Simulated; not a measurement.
Program: an electronic-structure code. Geometries: PBE0-D4/def2-TZVP. ΔE: electronic, gas phase. CCSD(T)/CBS is the MP2 limit (def2-TZVPP, def2-QZVPP) plus CCSD(T) − MP2 in def2-TZVPP, frozen cores. This one scheme is used for every species. Functionals use def2-TZVPP. One conformer a species, not always the lowest.

`O[SiH2]C[SiH2]O` + HCl → `O[SiH2]C[SiH2]Cl` + H₂O  (ligand exchange at the Si–O bond)

```tsv
level	ΔE (kJ/mol)
r2SCAN-D4	4.7
PBE0-D4	-0.7
HF/def2-QZVPP	5.5
SCS-MP2/def2-QZVPP	2.8
```

(1) What does CCSD(T)/CBS give? (An estimate is asked.)

Largest T1 diagnostic among the species: 0.011.

Results:

(1) The calculation gave: +1.8 kJ/mol. The listed levels differ from it by 2.9, -2.5, 3.7, 1.0 kJ/mol.

CCSD(T)/CBS has its own doubt, a few kJ/mol and more with outer-core shells, so smaller differences from it don't rank the levels.

Wall-clock times of runs on species here: MP2/def2-QZVPP single point (2 runs), 13 to 30 s each. They ran on 2 to 4 threads of AMD EPYC 7R13 or Arm Neoverse V2, plus one NVIDIA H100 GPU for one of the runs. Shared hosts and GPUs; development build.
